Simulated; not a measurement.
Program: an electronic-structure code. Geometries: PBE0-D4/def2-TZVP. ΔE: electronic, gas phase. CCSD(T)/CBS is the MP2 limit (def2-TZVPP, def2-QZVPP) plus CCSD(T) − MP2 in def2-TZVPP, frozen cores. Each species was taken in one conformer, which may not be the lowest.

Consider the cleavage of the Si–Si bond: `C[SiH](O)[SiH](O)O` + `O[SiH3]` → `C[SiH](O)O[SiH3]` + `O[SiH2]O`.

```csv
species,HF/CBS(def2) energy (Eh)
`C[SiH](O)[SiH](O)O`,-845.32395
`O[SiH3]`,-366.22576
`C[SiH](O)O[SiH3]`,-770.42831
`O[SiH2]O`,-441.19273
```

(1) Work out ΔE.

Largest T1 diagnostic among the species: 0.012.

Results:

(1) ΔE = (-770.42831) + (-441.19273) − (-845.32395) − (-366.22576) = -0.07133 Eh = -44.8 kcal/mol. CCSD(T)/CBS gives -37.3 kcal/mol.

From PBE to PBE0 (25 % exact exchange), in def2-TZVPP and without D4, ΔE moves by −2.7 kcal/mol. In def2-TZVPP, CCSD(T) changes the Hartree–Fock value by +6.5 kcal/mol (the triples alone add +1.0 kcal/mol) and MP2 changes it by +5.0 kcal/mol.

Wall times of runs on species here: PBE0-D4/def2-TZVP relaxation (4 runs), 6 to 76 s each. They ran on 2 to 4 threads of AMD EPYC 7R13 or Arm Neoverse V1 (where recorded), plus one NVIDIA H100 GPU for 2 of the runs. Some shared hosts and GPUs; development build.
